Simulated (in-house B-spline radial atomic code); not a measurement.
# RPA and G0W0 on LC-wPBE: Fr V (Fr4+)

Configuration [Xe] 4f14 5d10 6s2 6p3, highest spin, mean-field start LC-wPBE. Computed with a B-spline radial code for spherical atoms: all electrons, scalar-relativistic (spin-free one-electron X2C), finite nucleus, each spin shell either full or empty, empty states to l = 9 with an (l + 1/2)⁻⁴ tail; G0W0 by contour deformation at full frequency.

Without the two-electron picture change, the correlation of inner shells comes somewhat too large for so heavy an element.

Spin-orbit coupling, left out, splits p levels strongly here.

Command:
```bash
python run_gw.py task.json out
```
Settings (radii: box in bohr, nucleus in fm):
```
Z                        87
electrons                83
configuration            [Xe] 4f14 5d10 6s2 6p3
hamiltonian              x2c
method                   lc_wpbe
lmax                     9
rms_radius               5.6951
spin_polarised           True
box_radius               11.96
intervals                67
```

Cost of the run: 19 s on 1 thread of Arm Neoverse N1, on a shared host.

Energies (hartree):

```tsv
term	value
mean-field total	-24261.57545
Hartree-Fock functional on these orbitals	-24255.07036
direct second order	-8.3344
second-order exchange	2.0608
SOSEX correction	1.9588
```

**Question.** What is the RPA correlation energy, and what remains with SOSEX?

**Answer.** RPA gives -7.4292 hartree (-2.44 eV per electron); RPA + SOSEX gives -5.4703, and the second-order doubles -6.2736 hartree (no singles). RPA lacks exchange-type terms and so overcorrelates at short range.

Quasi-particle levels (eV):

```csv
level,occupied,mean field,Σx - vxc,Σc,QP weight,G0W0
6p up,yes,-53.09,-0.74,?,?,?
6s down,yes,-68.54,1.07,-2.65,0.965,-70.11
5d down,yes,-102.52,-5.49,0.54,0.931,-107.47
6p down,no,-41.67,2.80,-2.30,0.966,-41.17
```

G0W0 = mean field + (Σx - vxc) + Σc, with Σc (partial-wave tail included) taken at the quasi-particle energy. Only the outer levels were computed. Levels of low weight are left out.

**Question.** Where does G0W0 put 6p up?

**Answer.** At -54.66 eV, with Σc = -0.83 eV and a quasi-particle weight of 0.967. The tabulated removal energy is 50 ± 1.9 eV (NIST, tabulated theory); the calculation leaves out spin-orbit coupling, Breit and QED terms, and what these don't explain is the method's own error.
